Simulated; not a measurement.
# Strength of the In–H bond: C2H7InO2 → C2H6InO2 + H

Species: C2H7InO2 `C[O][InH][O]C`, singlet; C2H6InO2 `C[O][In][O]C`, doublet; H atom, doublet. 

Shapes, held fixed at every level: PBE0-D4/def2-TZVP. Flexible molecules stand in one conformer, not always the lowest. Programs: an electronic-structure code. The zero-point and thermal change to 298 K, harmonic and unscaled (PBE0-D4/def2-TZVP), is -13.2 kJ/mol.

```
                level                   kind  ΔH(298 K) (kJ/mol)  less CCSD(T)/def2-TZVPP
       MP2/def2-TZVPP    perturbation theory              +281.7                     -9.3
          HF/def2-SVP           Hartree–Fock              +209.9                    -81.1
        HF/def2-TZVPP           Hartree–Fock              +214.2                    -76.8
     SPW92/def2-TZVPP                    LDA              +301.8                    +10.8
 r2SCAN-D4/def2-TZVPP               meta-GGA              +268.6                    -22.4
  B3LYP-D4/def2-TZVPP          global hybrid              +271.4                    -19.6
r2SCAN0-D4/def2-TZVPP          global hybrid              +277.2                    -13.8
   CCSD(T)/def2-TZVPP  coupled cluster or CI              +291.0                      0.0
```

The highest level, CCSD(T)/def2-TZVPP, gives ΔH(298 K) = +291.0 kJ/mol; the levels span +209.9 to +301.8. The column of differences is taken from that level and isn't an error. Hartree–Fock misses the correlation of the pair that is broken and comes out low. No measured value is set beside it here. Open shells run unrestricted. For atoms past krypton def2 sets carry core potentials with scalar relativity. Outer-core shells of In are correlated, in sets that cover them unevenly.

Run times: 20 timed runs behind this (inputs of 11 to 12 atoms) took 1.2 s to 7 min of wall time each (median 6 s), on 2 to 4 threads of Arm Neoverse V1 or Intel Xeon Platinum 8488C (where recorded), plus one NVIDIA H100 GPU for 7 of the runs. Some hosts and some GPUs were shared with other jobs. The program was a development build.
